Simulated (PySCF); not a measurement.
Level of theory: PBE-D3(BJ)/def2-TZVP // PBE-D3(BJ)/def2-SVP run with PySCF. All species are isolated molecules in the gas phase. One relaxed conformer stands for a flexible species; it need not be the lowest. 

Reference species: [Hf(F)3(N(CH3)2)] (neutral, multiplicity 1).

```yaml
coordination_number: 6
HOMO: -5.73 eV
```

Changed species: [Hf(F)3(Br)] (Y = Br; the reference has Y = N(CH3)2).

### Question
Predict the effect on the coordination number and HOMO.

### Answer
the coordination number drops by 2, to 4; the HOMO falls by 2.26 eV, to -7.99 eV.
